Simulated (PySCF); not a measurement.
The 17-electron isoelectronic series, non-relativistic

Calculated with PySCF 2.14 from differences of total energies of unrestricted determinants, without spin-orbit coupling. Each ion has its own even-tempered basis scaled to its charge (16s10p4d4f for the first); frozen: 1s2. Ionisation energies in eV.

```csv
ion,configuration,UHF,LDA,PBE,PBE0,r2SCAN,MP2 (outer shells),CCSD (outer shells),"NIST (with spin-orbit, Breit and QED)"
Pu⁷⁷⁺,[Ne] 3s2 3p5 (2P),10101.6,10104.1,10105.3,10104.9,10104.9,10102.5,10102.4,10390 ± 120 (t)
Cm⁷⁹⁺,[Ne] 3s2 3p5 (2P),10602.7,10605.2,10606.5,10606.1,10606.1,10603.7,10603.6,10920 ± 140 (t)
Cf⁸¹⁺,[Ne] 3s2 3p5 (2P),11115.9,11118.4,11119.7,11119.3,11119.3,11116.8,11116.7,11470 ± 160 (t)
Fm⁸³⁺,[Ne] 3s2 3p5 (2P),11641.2,11643.6,11645.1,11644.6,11644.6,11642.1,11642.0,12020 ± 190 (t)
No⁸⁵⁺,[Ne] 3s2 3p5 (2P),12178.5,12181.0,12182.5,12182.0,12182.0,12179.5,12179.4,12600 ± 220 (t)
Rf⁸⁷⁺,[Ne] 3s2 3p5 (2P),12728.1,12730.6,12732.1,12731.6,12731.6,12729.0,12729.0,13190 ± 250 (t)
Sg⁸⁹⁺,[Ne] 3s2 3p5 (2P),13289.8,13292.2,13293.8,13293.3,13293.3,13290.7,13290.6,13800 ± 300 (t)
Hs⁹¹⁺,[Ne] 3s2 3p5 (2P),13863.3,13865.8,13867.4,13867.0,13867.0,13864.2,13864.2,14400 ± 300 (t)
Ds⁹³⁺,[Ne] 3s2 3p5 (2P),14449.3,14451.8,14453.4,14453.0,14453.0,14450.2,14450.1,15000 ± 400 (t)
```

Each ion has its own basis, so a series isn't perfectly smooth.

NIST values marked (s) are semi-empirical, (t) theoretical. Open shells are high-spin determinants of the terms that Hund's rules give.

All relativistic terms are absent from the calculated values; where these lie close to NIST, scalar and spin-orbit shifts of opposite sign can cancel.
